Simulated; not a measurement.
Relaxation of C4H9BS (15 atoms, charge 0, multiplicity 1), to a largest force component of 0.02 eV/Å in at most 40 steps.

The calculation used UKS PBE-D4/STO-3G.

```xyz
15
Properties=species:S:1:pos:R:3:forces:R:3
C -2.285 1.163 1.602 -1.10 1.35 2.07
C -1.884 0.769 0.413 3.38 0.30 -1.27
B -0.460 1.096 -0.087 1.68 -0.30 -0.75
S 0.251 0.454 -1.745 -1.18 1.40 0.72
C 0.820 -1.150 -1.115 -0.91 0.70 1.55
C 2.189 -0.943 -0.461 -0.37 -0.41 0.46
H -3.318 0.971 1.907 -0.40 -0.08 0.65
H -1.672 1.821 2.245 0.00 -0.19 0.14
H -2.524 0.194 -0.181 -1.83 -1.49 -1.52
H 0.305 1.737 0.623 -0.96 -0.18 -0.62
H 0.903 -1.846 -1.929 0.04 -0.88 -1.11
H 0.130 -1.583 -0.349 0.02 0.00 -0.35
H 2.533 -1.918 -0.147 0.82 -0.90 0.35
H 2.871 -0.508 -1.177 0.80 0.37 -0.48
H 2.119 -0.308 0.430 0.00 0.32 0.17
```

Task: Where does it end, and by what steps?

Result: It converged. Limits of this set-up: minimal basis. After 21 steps the energy has fallen by 1.766 eV; H9 moved furthest, 1.87 Å.

```csv
step,energy less start (eV),largest force component (eV/Å),accepted
0,0.0000,3.384,yes
1,-0.4090,1.321,yes
2,-0.6694,0.778,yes
3,-0.8710,0.882,yes
4,-1.1114,0.435,yes
5,-1.2767,0.679,yes
6,-1.4292,0.458,yes
7,-1.5659,0.422,yes
8,-1.6443,0.755,yes
9,-1.6788,0.715,yes
10,-1.7142,0.462,yes
11,-1.7347,0.444,yes
12,-1.7437,0.291,yes
13,-1.7518,0.207,yes
14,-1.7587,0.176,yes
15,-1.7625,0.125,yes
16,-1.7643,0.084,yes
17,-1.7653,0.055,yes
18,-1.7660,0.057,yes
19,-1.7662,0.043,yes
20,-1.7664,0.035,yes
21,-1.7665,0.008,yes
```

```xyz
15
Properties=species:S:1:pos:R:3
C -2.006 1.064 1.665
C -1.194 0.554 0.702
B -0.504 1.456 -0.342
S 0.605 0.957 -1.602
C 0.788 -0.873 -1.371
C 1.770 -1.241 -0.225
H -2.510 0.434 2.422
H -2.202 2.148 1.740
H -1.057 -0.545 0.708
H -0.724 2.612 -0.330
H 1.171 -1.272 -2.332
H -0.204 -1.332 -1.189
H 1.876 -2.341 -0.155
H 2.771 -0.807 -0.409
H 1.400 -0.864 0.747
```

Whether the end is a true minimum wasn't checked by a vibrational analysis.

Time of the run: 84 s on 1 thread of Intel(R) Xeon(R) Platinum 8375C CPU @ 2.90GHz (Ice Lake), with other jobs on the host, peak memory 0.17 GiB.
